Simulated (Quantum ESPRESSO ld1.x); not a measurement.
Species: Cm2+. Configuration: [Rn] 5f8 (the NIST ground configuration). All-electron calculation, scalar-relativistic Kohn-Sham, Slater X-alpha with alpha = 1, spin-unpolarised, spherical densities, point nucleus. Program: ld1.x of Quantum ESPRESSO 7.5.

Unscreened Slater integrals over Kohn-Sham orbitals (hartree). Empty in this configuration: 7s.

integral      value
F0(5f,5f)   0.77186
F2(5f,5f)   0.38108
F4(5f,5f)   0.24787
F6(5f,5f)   0.18162
F0(5f,6p)   0.61478
F2(5f,6p)   0.27194
G2(5f,6p)   0.17969
G4(5f,6p)   0.13240
F0(5f,6s)   0.70947
G3(5f,6s)   0.22264
F0(5f,5d)   0.90464
F2(5f,5d)   0.42864
F4(5f,5d)   0.27625
G1(5f,5d)   0.51018
G3(5f,5d)   0.31528
G5(5f,5d)   0.22504
F0(5f,7s)   0.35551
G3(5f,7s)  0.023759
F0(6p,6p)   0.54529
F2(6p,6p)   0.29865
F0(6p,6s)   0.59687
G1(6p,6s)   0.36873
F0(6p,5d)   0.66692
F2(6p,5d)   0.21833
G1(6p,5d)  0.061972
G3(6p,5d)  0.059551
F0(6p,7s)   0.34134
G1(6p,7s)  0.039261
F0(6s,6s)   0.67466
F0(6s,5d)   0.79547
G2(6s,5d)   0.13469
F0(6s,7s)   0.35102
G0(6s,7s)  0.016484
F0(5d,5d)    1.1304
F2(5d,5d)   0.59825
F4(5d,5d)   0.40809
F0(5d,7s)   0.36715
G2(5d,7s)  0.014478
F0(7s,7s)   0.28319

Derived for the open shells (J is the average intra-shell exchange parameter used in DFT+U). 5f: F4/F2 = 0.650, F6/F2 = 0.477, J = (286 F2 + 195 F4 + 250 F6)/6435 = 0.03150 hartree.

Run time: the run behind this needed 0.74 s (wall time) on one thread (processor not recorded).
